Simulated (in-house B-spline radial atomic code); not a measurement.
Ionising Np⁴⁺ with different functionals

Computed with an all-electron radial atomic-structure program (B-spline basis): scalar-relativistic (spin-free X2C) Hamiltonian, Fermi nucleus of rms radius 5.74355 fm, spin-polarised at highest spin, spherical fractional occupations for the functionals, and exact exchange of hybrids averaged over the configuration. The ionisation energy is the difference of two self-consistent energies, [Rn] 5f3 → [Rn] 5f2, without Breit or QED terms; ε is the level of the shell that loses the electron (its least bound occupied spin orbital). There is no spin-orbit coupling in this Hamiltonian.

| method | rung | ΔSCF (eV) | -ε(5f) (eV) |
| --- | --- | --- | --- |
| PBE0 | global hybrid | 49.54 | 44.20 |
| B3LYP | global hybrid | 49.51 | 43.70 |
| TPSSh | global hybrid | 49.58 | 42.85 |
| BHandHLYP | global hybrid | 48.95 | 45.95 |
| r2SCAN0 | global hybrid | 49.40 | 44.10 |
| B97-1 | global hybrid | 49.54 | 43.82 |
| HSE06 | range-separated hybrid | 49.50 | 43.75 |
| wB97X | range-separated hybrid | 49.37 | 46.66 |
| CAM-B3LYP | range-separated hybrid | 49.40 | 45.56 |
| LC-wPBE | range-separated hybrid | 49.56 | 47.05 |

Task: Among the functionals, which spreads more, the ΔSCF values or the orbital energies?

Result: The orbital energies: ΔSCF values span about 0.63 eV and the orbital energies 4.19 eV; here energy differences depend much less on the functional than eigenvalues do.

Task: How do they compare with the NIST value?

Result: NIST lists 48 eV ± 1.9 (tabulated theory, ground level to ground level). Errors run from +0.95 to +1.58 eV; all lie within about twice that uncertainty, so the table can't rank the methods.

Time and hardware: 10 timed runs behind this took 0.47 to 3.3 s of wall time each (median 0.62 s), on one thread (processor not recorded).
